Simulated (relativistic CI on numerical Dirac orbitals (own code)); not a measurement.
What each ingredient does to the levels of Cm⁸⁴⁺

Base calculation: Dirac-Coulomb-Breit CI, orbitals from a KLI potential per configuration, QED by a radiative potential, unscaled Slater integrals.

Configuration list (outside the closed core [Ne]): 3s², 3s3p, 3p², 3s3d, 3d², 3p3d, 3p4s, 3d4s, 3s4s, 3s4p, 3s4d, 3s4f, 3s5s, 3s5p, 4s², 3s5d, 3s5f, 3s5g, 3s6s, 3s6p, 3s6d. Levels of other configurations are missing.

The lowest level and the first level of each name with at least 55 % of one term (blank where a level has no safe partner in the second run):

| Level | Base (eV) | Shift (eV) |
| --- | --- | --- |
| 3s² ¹S0 | 0.00 | 0.00 |
| 3s3p ³P°0 | 218.00 | +1.24 |
| 3s3p ³P°1 | 241.51 | -1.07 |
| 3p² ³P0 | 515.46 | -1.80 |
| 3s3p ³P°2 | 1544.08 | +1.28 |
| 3s3p ¹P°1 | 1596.28 | -3.76 |
| 3p² ³P1 | 1820.07 | +0.36 |
| 3s3d ³D1 | 1840.86 | -0.04 |
| 3p3d ³F°2 | 2073.12 | +2.03 |
| 3s3d ³D3 | 2115.41 | +0.01 |
| 3s3d ¹D2 | 2138.89 | -2.58 |
| 3p² ³P2 | 3155.06 | -0.42 |
| 3p² ¹S0 | 3183.03 | -2.85 |
| 3p3d ³P°0 | 3434.72 | -1.44 |
| 3p3d ³P°1 | 3434.77 | -1.58 |
| 3p3d ³F°4 | 3679.10 | +1.49 |
| 3d² ³F2 | 3702.02 | -0.03 |
| 3p3d ³D°3 | 3719.24 | -2.59 |
| 3p3d ¹P°1 | 3737.64 | -4.30 |
| 3d² ³P0 | 3740.97 | -3.68 |
| 3d² ³F3 | 3970.81 | +0.56 |
| 3d² ¹G4 | 3990.84 | -1.60 |

At this charge energies of transitions that change n are usually good to better than 1 %, and those within a shell (Δn = 0) to a few per cent.

Task: One thing was changed in a second run, which moved the levels as shown. Which?
A. QED terms removed
B. Breit term removed
C. valence Slater integrals scaled by 0.9
D. configuration mixing switched off

Result: C. Valence Slater integrals scaled by 0.9. Scaling acts on the splittings between terms and on the mixing, and leaves the fine structure of pure LS terms nearly alone; in jj coupling it moves the levels of one term differently.

LS names give the leading component of a level, which can be under half, so a name can repeat, a term be missing and a line seem to break the LS rules.

Two timed runs behind this took 1.3 s of wall time each, on one thread (processor not recorded).
